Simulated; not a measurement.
Excited configurations of Hs II: one electron is placed in a higher orbital outside [Rn] 5f14 6d5 7s1. The ground configuration is [Rn] 5f14 6d5 7s2. Method: scalar-relativistic Kohn-Sham, PBE, spin-polarised, spherical densities, point nucleus; open shells are filled with parallel spins first (spin-orbit coupling, left out, can overturn this in heavy ions); computed with a radial shooting solver on a logarithmic mesh with Libxc functionals. Excitation = E - E(ground); binding = E(ion) - E, where the ion is the core of charge +2; n* = 2/sqrt(2 binding) in atomic units, and the quantum defect is n - n*.

| outer orbital | excitation (eV) | binding (eV) | n* | quantum defect | eigenvalue (eV) | <r> (bohr) |
|---|---|---|---|---|---|---|
| 6f | 14.073 | 3.834 | 3.768 | 2.232 | -2.619 | 7.709 |
| 7d | 12.266 | 5.641 | 3.106 | 3.894 | -4.119 | 6.225 |
| 7f | 15.217 | 2.690 | 4.498 | 2.502 | -2.003 | 12.99 |

Estimate the row for 7p.

Answer. excitation (eV) 6.275; binding (eV) 11.632; n* 2.163; quantum defect 4.837; eigenvalue (eV) -8.726; <r> (bohr) 3.577. The Delta-SCF ionisation energy is 17.907 eV (NIST Atomic Spectra Database: 18.2 eV, semi-empirical). Self-interaction in the functional shifts the binding energies and quantum defects, so they are the method's values and not measured ones. Open shells are spherical and high-spin; term and fine-structure splittings are not resolved. Spin-orbit splitting is averaged out at the scalar-relativistic level.

Run times: 6 timed runs behind this took 0.38 to 0.49 s of wall time each (median 0.42 s), on one thread of Arm Neoverse V2. The hosts were shared with other jobs, which can slow a run.
